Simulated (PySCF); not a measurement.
**What settings do to a single point of Nd(NC)3**

The sound run of Nd(NC)3 (singlet in the valence; each metal's 4f electrons, 3 of them, lie in its core potential, out of spins and levels) uses PySCF 2.14.0, RKS TPSS, Nd lcecp-1-SVP with ECP49, N def2-SVP, C def2-SVP; non-relativistic Hamiltonian with scalar-relativistic core potentials where named; density fitting; no spin-orbit coupling, grid (50, 194), threshold 1e-8 Eh and 55 cycles, at the relaxed geometry:

```xyz
7

Nd    0.0000    0.0000    0.0000
N     2.2768    0.0000    0.0000
C     3.4744    0.0000    0.0000
N    -1.1384    1.9718    0.0000
C    -1.7372    3.0089    0.0000
N    -1.1384   -1.9718    0.0000
C    -1.7372   -3.0089    0.0000
```

There Nd1 has a Mulliken charge of 1.34 e and the dipole about the centre of mass is 0.00 D. Each run below changes one thing and starts from free metal ions and neutral atoms unless it says otherwise; with 55 cycles, smearing, a level shift and second-order steps follow where DIIS fails, and their cycles count. Energy shifts count from the sound run. On f atoms grids over 110 angular points are at least (60, 302).

```tsv
change	outcome	cycles	energy shift (eV)	largest force component (eV/Å)	charge on Nd1 (e)	dipole about the centre of mass (D)
all coordinates × 1.12	converged	10	3.49	9.10	1.44	0.00
charge changed by -3, spin kept, limit 79 cycles	refused	–	–	–	–	–
threshold 1e-06	converged	7	0.0000	0.01	1.34	0.00
spin (2S) set to 1, limit 80 cycles	refused	–	–	–	–	–
```

(1) How does the run with this change end: start from a density of up to 30 smeared cycles (not counted)?

Forces carry noise of the integration grid, about 0.01 to 0.03 eV/Å.

No frequency check is given that shows the relaxed geometry to be a minimum. An lcecp potential fixes the number of 4f electrons, so in runs with it no electron can move into or out of that shell.

## Answers

(1) outcome converged, cycles 8, energy shift (eV) 0.0000, largest force component (eV/Å) 0.00, charge on Nd1 (e) 1.34, dipole about the centre of mass (D) 0.00.

Run times: 5 of the runs behind this (PySCF; inputs of 7 atoms) took 7 to 34 s of wall time each (median 7.8 s), on 2 threads of Arm Neoverse V1. The hosts were shared with other jobs, which can slow a run.
